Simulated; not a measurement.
CH5AlClNOSi, SMILES `[SiH3][NH][Al]1[O][CH]1Cl`, relaxed with RKS PBE0-D4/def2-TZVP from a PBE-D4/def2-SVP geometry. The force threshold is 0.005 eV/Å; the program also tests the step.

Total charge 0; spin multiplicity 1.

Start:

```xyz
11

Si   -1.416    0.027    1.816
N    -1.146    0.427    0.116
Al    0.359    0.241   -0.819
O     2.006   -0.294   -0.499
C     1.901   -0.047   -1.908
Cl    2.048   -1.540   -2.936
H    -0.101   -0.462    2.349
H    -1.868    1.232    2.599
H    -2.460   -1.047    1.975
H    -1.966    0.792   -0.382
H     2.643    0.670   -2.310
```

(1) By how much does the energy fall, and how many steps does the optimiser take? (Best estimate.)

(2) Which bonds change most? (Estimate.)

(3) Give the relaxed structure. (Estimate.)

Answers

(1) The program gave: 0.08 eV, in 12 steps, 3 of them rejected.

(2) Computed: Al3–O4 from 1.761 to 1.712 Å; Al3–C5 from 1.910 to 1.877 Å; C5–Cl6 from 1.818 to 1.787 Å; Si1–N2 from 1.767 to 1.737 Å.

(3) Computed: 
```xyz
11

Si   -1.413    0.040    1.800
N    -1.115    0.387    0.124
Al    0.398    0.173   -0.745
O     2.016   -0.331   -0.502
C     1.857   -0.032   -1.908
Cl    2.018   -1.470   -2.955
H    -0.125   -0.453    2.352
H    -1.846    1.255    2.538
H    -2.463   -1.000    1.965
H    -1.908    0.737   -0.397
H     2.581    0.693   -2.271
```

Wall times of runs on this molecule (11 atoms): PBE0-D4/def2-SVP single point, 0.85 s; PBE0-D4/def2-TZVP relaxation, 37 s; PBE0-D4/def2-TZVP vibrational analysis, 2.1 min. They ran on 4 threads of Intel Xeon 6975P-C. The hosts were shared, so the times are rough. The program was a development build.
